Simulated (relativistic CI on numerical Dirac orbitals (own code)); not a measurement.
**Slater and spin-orbit integrals, Ds⁸⁴⁺**

Calculated at this level of theory: Dirac-Coulomb-Breit CI, separate exchange-only KLI orbitals for each configuration, a model potential for QED, unscaled Slater integrals (own radial code, finite nucleus).

Slater integrals F^k, G^k are unscaled and averaged over j, outside the closed core [Ne]; ζ comes from projecting the Hamiltonian with its Breit term on Σ l·s of the shell.

- 3s2.3p6.3d8: F^2(3d,3d) = 961770, F^4(3d,3d) = 620470, ζ(3d) = 1.4284e+06 cm⁻¹; <r>(3d) = 0.1057, <r^2>(3d) = 0.01298 (bohr units).
- 3s2.3p5.3d9: ζ(3p) = 1.3397e+07, F^2(3p,3d) = 848270, G^1(3p,3d) = 913270, G^3(3p,3d) = 602670, ζ(3d) = 1.4225e+06 cm⁻¹; <r>(3p) = 0.1134, <r^2>(3p) = 0.01515, <r>(3d) = 0.1058, <r^2>(3d) = 0.01299 (bohr units).
- 3s2.3p4.3d10: F^2(3p,3p) = 826860, ζ(3p) = 1.3399e+07 cm⁻¹; <r>(3p) = 0.1135, <r^2>(3p) = 0.01516 (bohr units).

**Question.** Give the Racah parameters of the d shell in 3s2.3p6.3d8.

**Answer.** B = F²/49 − 5F⁴/441 = 12593 cm⁻¹ and C = 35F⁴/441 = 49244 cm⁻¹.

Averages of the first 10 configurations, taken without configuration mixing, which lowers the lowest level and can move excited configurations by several eV; other configurations of the list can lie among them:

```tsv
Configuration	Parity	States	Average energy above the lowest level (eV)
3s2.3p6.3d8	even	45	365.7
3s2.3p5.3d9	odd	60	2099.5
3s2.3p4.3d10	even	15	3847.0
3s.3p6.3d9	even	20	4216.4
3p6.3d10	even	1	8086.4
3s.3p5.3d10	odd	12	5947.2
3s2.3p6.3d7.4s	even	240	4536.4
3s2.3p6.3d7.4p	odd	720	5342.1
3s2.3p6.3d7.4d	even	1200	6008.7
3s2.3p4.3d9.4s	even	300	7991.1
```

Time and hardware: the run behind this took 0.68 s on one thread (processor not recorded).
